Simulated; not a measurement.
An input meant for BeS2 (charge 0, singlet; atoms displaced at random, 0.03 Å in each coordinate).

```yaml
crystal:
  periodic: [false, false, false]
  atoms:
    - {symbol: Be, position_ang: [0.018163, 0.007640, -0.036806]}
    - {symbol: S, position_ang: [-1.376541, 1.178183, -0.035250]}
    - {symbol: S, position_ang: [1.396903, -1.208297, 0.052537]}
basis:
  gaussian: {orbitals: cc-pVTZ-DK, final_grid: {core_spheres: 8, valence_spheres: 7, degree: 23}}
hamiltonian: {xc: {name: wB97X-D}, dispersion: d3bjatm}
scf: {omitted_lower_state_checks: [starts]}
```

```sh
$ dft run in.yaml --threads 4 --pin off --events-out ev --progress --plain --max-ram 3916MiB
```

Shortened log:

```
Error: YAML parse error: error: line 9 column 19: hamiltonian.xc: no functional is named "wB97X-D"; the names, which are not case-sensitive, are SVWN5, SPW92, PBE, PBE0, PBEsol, revPBE, revPBE0, RPBE, rPW86-PBE, HSE06, wPBEh, LC-wPBE, HISS, HF, BLYP, B3LYP, B3LYP5, BHLYP, CAM-B3LYP, r2SCAN, r2SCANh, r2SCAN0, r2SCAN50, B97, wB97, wB97X, wB97X-V, B97M-V, wB97M-V, B2PLYP, B2GP-PLYP, PBE0-DH, PBE-QIDH
 7 | basis:
 8 |   gaussian: {orbitals: cc-pVTZ-DK, final_grid: {core_spheres: 8, valence_spheres: 7…
 9 | hamiltonian: {xc: {name: wB97X-D}, dispersion: d3bjatm}
10 | scf: {omitted_lower_state_checks: [starts]}
```

In this input the method's name isn't one that the program takes here. The program refused the input.

The run behind this (3 atoms in its input) lasted 0.05 s of wall time on 4 threads of Arm Neoverse V2. The host was shared, and the program was a development build.
